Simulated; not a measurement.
A short molecular-dynamics run on AlH2(NMe2) (C2H8AlN).

```yaml
crystal:
  periodic: [false, false, false]
  atoms:
    - {symbol: Al, position_ang: [0.932599, 1.612595, 0.003391]}
    - {symbol: H, position_ang: [1.710544, 2.007984, -1.322613]}
    - {symbol: H, position_ang: [0.895523, 2.472680, 1.337292]}
    - {symbol: N, position_ang: [0.038180, 0.067558, -0.000532]}
    - {symbol: C, position_ang: [-0.709990, -0.423981, 1.130458]}
    - {symbol: C, position_ang: [-0.013992, -0.822576, -1.134215]}
    - {symbol: H, position_ang: [-1.782389, -0.561889, 0.887416]}
    - {symbol: H, position_ang: [-0.648889, 0.276281, 1.978043]}
    - {symbol: H, position_ang: [-0.332521, -1.405584, 1.479939]}
    - {symbol: H, position_ang: [0.564134, -0.418423, -1.979759]}
    - {symbol: H, position_ang: [0.399632, -1.822217, -0.893816]}
    - {symbol: H, position_ang: [-1.052820, -0.982426, -1.485594]}
basis:
  gaussian: {orbitals: "6-31G*"}
magnetization: {spin_polarized: true, initial_magnetization: 0}
hamiltonian: {xc: {name: r2SCAN}}
md: {timestep: 2 fs, n_steps: 15, ensemble: nve, temperature: 500, initial_velocities: maxwell_boltzmann, seed: 761}
scf: {omitted_lower_state_checks: [starts]}
```

```sh
$ dft run in.yaml --threads 4 --pin off --events-out ev --progress --plain --max-ram 3916MiB
```

```
step  time (fs)  potential energy (eV)  kinetic (eV)  T (K)  conserved (eV)
   0        0.0            -10287.9125        0.6463    500     -10287.2662
   1        2.0            -10287.6558        0.4424    342     -10287.2134
   2        4.0            -10287.4758        0.2657    206     -10287.2101
   3        6.0            -10287.4805        0.2464    191     -10287.2341
   4        8.0            -10287.4089        0.2233    173     -10287.1857
   5       10.0            -10287.7081        0.4456    345     -10287.2626
   6       12.0            -10287.6438        0.4173    323     -10287.2265
   7       14.0            -10287.5093        0.2940    227     -10287.2152
   8       16.0            -10287.5240        0.2921    226     -10287.2319
   9       18.0            -10287.4630        0.2493    193     -10287.2137
  10       20.0            -10287.6012        0.3580    277     -10287.2431
  11       22.0            -10287.6240        0.3858    298     -10287.2382
  12       24.0            -10287.4588        0.2409    186     -10287.2179
  13       26.0            -10287.4344        0.2146    166     -10287.2198
  14       28.0            -10287.4959        0.2626    203     -10287.2333
  15       30.0            -10287.5801        0.3616    280     -10287.2185
```

Velocities are drawn at the set temperature; a run this short doesn't reach equilibrium. The conserved energy moves by 0.08 eV, a sign that the time step is too long.

The 6-31G sets use Cartesian d functions.

Frames (Å, forces in eV/Å):

```xyz
12
time=0.0 fs
Al    0.933    1.613    0.003    0.053    0.057    0.007
H     1.711    2.008   -1.323    0.009   -0.003   -0.044
H     0.896    2.473    1.337   -0.018    0.011    0.038
N     0.038    0.068   -0.001    0.158    0.273    0.003
C    -0.710   -0.424    1.130   -0.285   -0.193    0.420
C    -0.014   -0.823   -1.134   -0.030   -0.338   -0.425
H    -1.782   -0.562    0.887    0.125    0.023   -0.019
H    -0.649    0.276    1.978    0.019   -0.073   -0.150
H    -0.333   -1.406    1.480   -0.012    0.104   -0.077
H     0.564   -0.418   -1.980   -0.072   -0.021    0.151
H     0.400   -1.822   -0.894   -0.042    0.121    0.022
H    -1.053   -0.982   -1.486    0.096    0.040    0.075
12
time=2.0 fs
Al    0.929    1.612    0.002    0.260    0.352    0.080
H     1.767    2.041   -1.276   -0.049   -0.090   -0.102
H     0.887    2.484    1.327   -0.064   -0.011    0.070
N     0.039    0.075    0.008    0.300   -0.415   -0.872
C    -0.698   -0.415    1.115   -0.490   -1.314    0.108
C    -0.013   -0.830   -1.129   -2.288   -0.929    0.342
H    -1.748   -0.615    0.902   -0.670    0.470   -0.392
H    -0.630    0.248    1.939    0.020    0.727    1.093
H    -0.384   -1.419    1.424    0.644   -0.143    0.230
H     0.576   -0.396   -1.909    0.237    0.085   -1.010
H     0.351   -1.872   -0.916    0.060    0.719    0.158
H    -1.145   -1.010   -1.458    2.041    0.549    0.297
12
time=4.0 fs
Al    0.927    1.612    0.002    0.465    0.619    0.120
H     1.822    2.071   -1.234   -0.130   -0.179   -0.108
H     0.875    2.496    1.320   -0.103   -0.039    0.077
N     0.040    0.081    0.014    0.450   -0.817   -1.509
C    -0.688   -0.410    1.099   -1.027   -1.563    1.065
C    -0.019   -0.840   -1.123   -2.120   -0.253    0.196
H    -1.739   -0.651    0.902   -0.665    0.854   -0.458
H    -0.610    0.247    1.942   -0.092    0.328    0.817
H    -0.411   -1.438    1.377    0.949   -0.025    0.380
H     0.598   -0.371   -1.877   -0.137   -0.331   -0.958
H     0.306   -1.894   -0.933    0.369    0.696    0.348
H    -1.159   -1.017   -1.419    2.043    0.711    0.030
12
time=6.0 fs
Al    0.925    1.612    0.001    0.622    0.798    0.154
H     1.872    2.093   -1.195   -0.210   -0.247   -0.099
H     0.860    2.505    1.315   -0.131   -0.068    0.065
N     0.042    0.085    0.016    0.587   -0.874   -1.734
C    -0.681   -0.410    1.087   -1.611   -1.337    2.446
C    -0.032   -0.851   -1.116    0.162    1.242   -0.297
H    -1.755   -0.654    0.884   -0.001    1.005   -0.235
H    -0.594    0.259    1.977   -0.244   -0.596   -0.353
H    -0.402   -1.458    1.344    0.785    0.375    0.374
H     0.614   -0.358   -1.881   -0.790   -0.917   -0.266
H     0.274   -1.890   -0.936    0.735    0.109    0.544
H    -1.095   -0.996   -1.379    0.095    0.510   -0.598
12
time=8.0 fs
Al    0.923    1.614    0.001    0.699    0.867    0.200
H     1.913    2.107   -1.161   -0.256   -0.278   -0.107
H     0.840    2.513    1.313   -0.145   -0.088    0.046
N     0.046    0.087    0.014    0.623   -0.725   -1.581
C    -0.679   -0.414    1.083   -1.676   -1.151    2.596
C    -0.044   -0.858   -1.110    3.403    1.982    0.089
H    -1.772   -0.618    0.857    0.503    0.749    0.057
H    -0.587    0.248    1.997   -0.265   -0.789   -0.769
H    -0.363   -1.464    1.326    0.323    0.570    0.320
H     0.600   -0.381   -1.896   -0.790   -0.927   -0.027
H     0.270   -1.881   -0.918    0.723   -0.227    0.555
H    -1.027   -0.956   -1.362   -3.141    0.017   -1.379
12
time=10.0 fs
Al    0.923    1.617    0.001    0.690    0.838    0.265
H     1.945    2.109   -1.131   -0.250   -0.263   -0.146
H     0.814    2.516    1.313   -0.145   -0.094    0.028
N     0.052    0.086    0.007    0.541   -0.510   -1.197
C    -0.682   -0.422    1.087   -1.092   -0.906    1.434
C    -0.046   -0.859   -1.104    0.755    0.989   -0.051
H    -1.769   -0.554    0.832    0.418    0.184    0.223
H    -0.590    0.206    1.989   -0.122   -0.149   -0.149
H    -0.311   -1.448    1.320   -0.173    0.296    0.275
H     0.555   -0.439   -1.911   -0.022   -0.311   -0.466
H     0.294   -1.882   -0.879    0.168    0.119    0.285
H    -1.080   -0.916   -1.398   -0.767   -0.193   -0.502
12
time=12.0 fs
Al    0.924    1.621    0.001    0.596    0.722    0.337
H     1.968    2.102   -1.106   -0.195   -0.209   -0.207
H     0.782    2.517    1.314   -0.129   -0.086    0.014
N     0.059    0.084   -0.004    0.385   -0.223   -0.679
C    -0.689   -0.433    1.096   -0.132   -0.531   -0.216
C    -0.045   -0.856   -1.098   -1.771    0.014   -0.361
H    -1.750   -0.482    0.816   -0.193   -0.420    0.212
H    -0.598    0.159    1.974    0.109    0.820    0.919
H    -0.266   -1.421    1.324   -0.503   -0.313    0.235
H     0.510   -0.508   -1.945    0.608    0.247   -0.744
H     0.325   -1.877   -0.829   -0.427    0.456   -0.068
H    -1.162   -0.882   -1.453    1.652   -0.476    0.557
12
time=14.0 fs
Al    0.926    1.627    0.002    0.444    0.540    0.401
H     1.983    2.087   -1.089   -0.116   -0.133   -0.266
H     0.746    2.513    1.316   -0.097   -0.062    0.003
N     0.068    0.082   -0.016    0.182    0.156   -0.012
C    -0.697   -0.446    1.104    0.713    0.553   -0.430
C    -0.049   -0.854   -1.094   -1.636   -0.175   -1.498
H    -1.739   -0.427    0.808   -0.629   -0.805    0.186
H    -0.602    0.144    1.995    0.169    0.756    0.563
H    -0.241   -1.405    1.337   -0.678   -0.732    0.158
H     0.488   -0.569   -2.007    0.371    0.263    0.228
H     0.339   -1.855   -0.782   -0.671    0.278   -0.306
H    -1.180   -0.867   -1.486    1.948   -0.640    0.973
12
time=16.0 fs
Al    0.928    1.633    0.003    0.286    0.335    0.432
H     1.993    2.066   -1.082   -0.057   -0.060   -0.286
H     0.706    2.508    1.317   -0.048   -0.026   -0.008
N     0.076    0.080   -0.028   -0.093    0.491    0.724
C    -0.702   -0.457    1.111    0.916    1.560    0.186
C    -0.059   -0.852   -1.094   -0.178   -0.168   -2.228
H    -1.751   -0.403    0.807   -0.258   -0.923    0.326
H    -0.599    0.157    2.038    0.066   -0.019   -0.669
H    -0.241   -1.418    1.357   -0.814   -0.526    0.000
H     0.481   -0.619   -2.060    0.110    0.267    1.151
H     0.328   -1.823   -0.747   -0.524   -0.319   -0.363
H    -1.124   -0.877   -1.483    0.595   -0.611    0.736
12
time=18.0 fs
Al    0.931    1.639    0.005    0.171    0.156    0.399
H     2.001    2.043   -1.086   -0.050   -0.006   -0.243
H     0.664    2.502    1.318    0.012    0.012   -0.020
N     0.085    0.079   -0.039   -0.466    0.527    1.282
C    -0.704   -0.462    1.119    0.705    1.616    0.174
C    -0.070   -0.850   -1.101    2.633   -0.268   -1.213
H    -1.774   -0.414    0.818    0.337   -0.790    0.422
H    -0.593    0.170    2.054    0.004   -0.377   -1.101
H    -0.272   -1.451    1.376   -0.782    0.020   -0.184
H     0.477   -0.659   -2.069    0.196    0.404    1.098
H     0.296   -1.803   -0.725   -0.202   -0.794   -0.313
H    -1.046   -0.909   -1.451   -2.559   -0.499   -0.301
12
time=20.0 fs
Al    0.934    1.646    0.007    0.120    0.035    0.298
H     2.008    2.020   -1.100   -0.097    0.027   -0.140
H     0.622    2.496    1.319    0.074    0.043   -0.035
N     0.092    0.080   -0.045   -0.881    0.128    1.484
C    -0.704   -0.463    1.127    0.486    0.917   -0.598
C    -0.072   -0.849   -1.112    1.715   -0.878   -0.011
H    -1.784   -0.455    0.846    0.464   -0.407    0.260
H    -0.588    0.168    2.029    0.057   -0.061   -0.439
H    -0.334   -1.483    1.389   -0.405    0.385   -0.268
H     0.481   -0.684   -2.036    0.547    0.585    0.084
H     0.257   -1.813   -0.715    0.013   -0.631   -0.328
H    -1.065   -0.961   -1.431   -2.093   -0.143   -0.306
12
time=22.0 fs
Al    0.937    1.653    0.010    0.090   -0.068    0.162
H     2.010    1.998   -1.119   -0.162    0.049   -0.013
H     0.584    2.491    1.318    0.131    0.069   -0.050
N     0.097    0.081   -0.048   -1.228   -0.527    1.361
C    -0.703   -0.461    1.133    0.380    0.014   -1.715
C    -0.069   -0.852   -1.123   -1.544   -1.826    0.840
H    -1.775   -0.511    0.883    0.049    0.125   -0.098
H    -0.580    0.164    1.987    0.177    0.641    0.805
H    -0.410   -1.500    1.391    0.258    0.343   -0.184
H     0.506   -0.686   -2.000    0.716    0.624   -0.892
H     0.218   -1.847   -0.718    0.104    0.004   -0.432
H    -1.164   -1.019   -1.422    1.029    0.553    0.217
12
time=24.0 fs
Al    0.940    1.660    0.013    0.010   -0.240    0.035
H     2.007    1.978   -1.138   -0.200    0.074    0.085
H     0.550    2.490    1.315    0.180    0.095   -0.058
N     0.099    0.080   -0.047   -1.405   -1.091    1.093
C    -0.700   -0.459    1.133    0.382    0.185   -1.539
C    -0.070   -0.860   -1.131   -1.814   -1.753    0.517
H    -1.765   -0.563    0.917   -0.411    0.633   -0.402
H    -0.566    0.184    1.975    0.090    0.425    0.796
H    -0.477   -1.504    1.386    0.930    0.043    0.008
H     0.558   -0.664   -1.998   -0.153    0.258   -0.239
H     0.183   -1.881   -0.738    0.268    0.424   -0.411
H    -1.224   -1.055   -1.405    2.125    0.946    0.115
12
time=26.0 fs
Al    0.943    1.666    0.017   -0.157   -0.522   -0.048
H     1.996    1.961   -1.155   -0.182    0.110    0.119
H     0.523    2.492    1.310    0.216    0.122   -0.052
N     0.096    0.077   -0.043   -1.318   -1.304    0.825
C    -0.696   -0.456    1.129    0.150    0.875   -0.372
C    -0.078   -0.873   -1.138   -0.501   -0.737   -0.058
H    -1.771   -0.591    0.936   -0.274    0.949   -0.453
H    -0.548    0.221    1.994   -0.169   -0.528   -0.248
H    -0.509   -1.507    1.382    1.244   -0.020    0.124
H     0.605   -0.633   -2.005   -1.072   -0.191    0.589
H     0.158   -1.899   -0.773    0.530    0.275   -0.161
H    -1.203   -1.055   -1.384    1.532    0.969   -0.265
12
time=28.0 fs
Al    0.946    1.672    0.020   -0.396   -0.879   -0.081
H     1.977    1.947   -1.166   -0.108    0.151    0.083
H     0.505    2.498    1.303    0.235    0.144   -0.035
N     0.090    0.070   -0.036   -0.946   -1.113    0.538
C    -0.691   -0.450    1.123   -0.295    0.684    0.243
C    -0.087   -0.890   -1.145    2.027    0.585    0.408
H    -1.787   -0.583    0.937    0.264    0.914   -0.306
H    -0.536    0.238    2.004   -0.271   -0.863   -0.662
H    -0.492   -1.510    1.382    1.039    0.325    0.072
H     0.610   -0.609   -1.990   -1.130   -0.344    0.504
H     0.154   -1.907   -0.814    0.673   -0.174    0.155
H    -1.123   -1.018   -1.373   -1.093    0.569   -0.920
12
time=30.0 fs
Al    0.949    1.676    0.023   -0.648   -1.225   -0.082
H     1.955    1.940   -1.175   -0.008    0.187    0.008
H     0.495    2.510    1.295    0.238    0.150   -0.013
N     0.082    0.060   -0.029   -0.341   -0.629    0.102
C    -0.688   -0.442    1.118   -0.512   -0.130    0.070
C    -0.089   -0.904   -1.151    2.903    0.966    1.672
H    -1.794   -0.539    0.926    0.538    0.518   -0.131
H    -0.535    0.221    1.988   -0.136   -0.331   -0.138
H    -0.436   -1.501    1.385    0.471    0.591   -0.030
H     0.572   -0.597   -1.955   -0.160   -0.023   -0.521
H     0.175   -1.921   -0.849    0.399   -0.219    0.238
H    -1.085   -0.959   -1.397   -2.743    0.145   -1.175
```

It took 46 s on 4 threads of Arm Neoverse V1 on a shared host.
